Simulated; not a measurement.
Q: Coulomb parameter of the 5d shell of the platinum ion Pt3+ in the model configuration [Xe] 4f14 5d6 6p1, as a second difference U = [E(n + 0.5) + E(n - 0.5) - 2 E(n)] / (0.5)^2 with all orbitals relaxed. "Bare": the charge of the atom changes with n. "Screened": the 6p shell takes up the change at fixed total charge, which measures U(5d,5d) + U(6p,6p) - 2 U(5d,6p). All-electron calculation, Dirac Kohn-Sham, PBE, spin-unpolarised, spherical densities, finite nucleus; open shells are shared between the two j in proportion to 2j + 1; Fermi nuclear charge, rms radius 5.427 fm. Program: a radial shooting solver on a logarithmic mesh with Libxc functionals. Estimate both.

A: U(bare) = 13.598 eV, U(screened by 6p) = 2.321 eV.

Run times: 5 timed runs behind this needed 0.19 s of wall time each, on one thread (processor not recorded).
